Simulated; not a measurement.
K I, configuration [Ar] 4s1. All-electron calculation, Dirac Kohn-Sham, PBE, spin-unpolarised, spherical densities, point nucleus. Program: a radial shooting solver on a logarithmic mesh with Libxc functionals.

Normalised radial functions P(r) = r R(r) (large component), r in bohr:

r	3s1/2	3p3/2	4s1/2
0.002636	0.0414	0.0005	0.0094
0.003019	0.0470	0.0006	0.0106
0.003487	0.0537	0.0008	0.0122
0.003995	0.0608	0.0011	0.0138
0.004614	0.0693	0.0014	0.0157
0.005286	0.0783	0.0018	0.0177
0.006056	0.0882	0.0024	0.0200
0.006994	0.0998	0.0032	0.0226
0.008013	0.1120	0.0041	0.0254
0.00918	0.1252	0.0054	0.0283
0.0106	0.1403	0.0070	0.0318
0.01215	0.1556	0.0091	0.0352
0.01403	0.1727	0.0119	0.0391
0.01607	0.1895	0.0153	0.0429
0.01841	0.2065	0.0197	0.0467
0.02127	0.2242	0.0255	0.0508
0.02436	0.2399	0.0325	0.0543
0.02791	0.2539	0.0413	0.0575
0.03224	0.2656	0.0528	0.0601
0.03693	0.2723	0.0663	0.0616
0.04265	0.2731	0.0839	0.0618
0.04887	0.2661	0.1039	0.0602
0.05598	0.2498	0.1276	0.0564
0.06466	0.2204	0.1571	0.0497
0.07408	0.1795	0.1891	0.0404
0.08555	0.1212	0.2270	0.0272
0.09801	0.0517	0.2659	0.0114
0.1123	-0.0305	0.3064	-0.0073
0.1297	-0.1284	0.3487	-0.0295
0.1486	-0.2260	0.3851	-0.0516
0.1702	-0.3215	0.4142	-0.0732
0.1966	-0.4103	0.4318	-0.0930
0.2252	-0.4711	0.4304	-0.1063
0.2601	-0.4984	0.4041	-0.1117
0.298	-0.4785	0.3510	-0.1060
0.3414	-0.4069	0.2673	-0.0883
0.3943	-0.2725	0.1451	-0.0559
0.4517	-0.0950	0.0009	-0.0139
0.5175	0.1190	-0.1643	0.0359
0.5977	0.3640	-0.3501	0.0913
0.6848	0.5878	-0.5220	0.1393
0.7908	0.7889	-0.6836	0.1773
0.906	0.9209	-0.8011	0.1938
1.038	0.9805	-0.8716	0.1858
1.199	0.9607	-0.8877	0.1482
1.373	0.8731	-0.8489	0.0867
1.586	0.7294	-0.7602	-0.0003
1.817	0.5713	-0.6458	-0.0952
2.082	0.4152	-0.5178	-0.1933
2.404	0.2718	-0.3841	-0.2911
2.755	0.1671	-0.2716	-0.3700
3.156	0.0936	-0.1794	-0.4296
3.645	0.0454	-0.1067	-0.4680
4.176	0.0204	-0.0603	-0.4802
4.823	0.0076	-0.0298	-0.4643
5.525	0.0026	-0.0138	-0.4212
6.33	0.0007	-0.0056	-0.3565
7.311	0.0002	-0.0018	-0.2765
8.376	0.0000	-0.0005	-0.2018
9.596	0.0000	-0.0001	-0.1358
11.08	0.0000	0.0000	-0.0806
12.7	0.0000	0.0000	-0.0442
14.66	0.0000	0.0000	-0.0205
16.8	0.0000	0.0000	-0.0087

3s1/2: eigenvalue -35.340 eV, 2 radial nodes at r = 0.107, 0.481 bohr, <r> = 1.27 bohr, 90 % of the charge inside 1.91 bohr. 3p3/2: eigenvalue -18.723 eV, 1 radial node at r = 0.452 bohr, <r> = 1.44 bohr, 90 % of the charge inside 2.25 bohr. 4s1/2: eigenvalue -2.319 eV, 3 radial nodes at r = 0.107, 0.470, 1.59 bohr, <r> = 5.01 bohr, 90 % of the charge inside 7.61 bohr.

Time and hardware: the run behind this took 0.1 s of wall time on one thread (processor not recorded).
